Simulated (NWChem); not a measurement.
|  | SMILES | formula | geometry optimised at |
|---|---|---|---|
| A | [NH2][Pb][NH2] | PbN2H4, singlet | PBE0/def2-SVP |
| B | O=S(F)F | SOF2 | PBE0/def2-SVP |
| C | [Zr]([F])(=[O])[F] | ZrOF2 | PBE0/def2-SVP |
| D | [NH2][Ge][NH2] | GeN2H4, singlet | PBE0/def2-SVP |

Question: Rank by lowest singlet excitation energy, lowest first, as NWChem gives it at CAM-B3LYP/def2-SVPD, TDA; def2 core potentials past Kr. Flexible species stand in one conformer each, which need not be the lowest.

Answer: C (4.13 eV), A (4.54 eV), D (5.46 eV), B (6.59 eV)
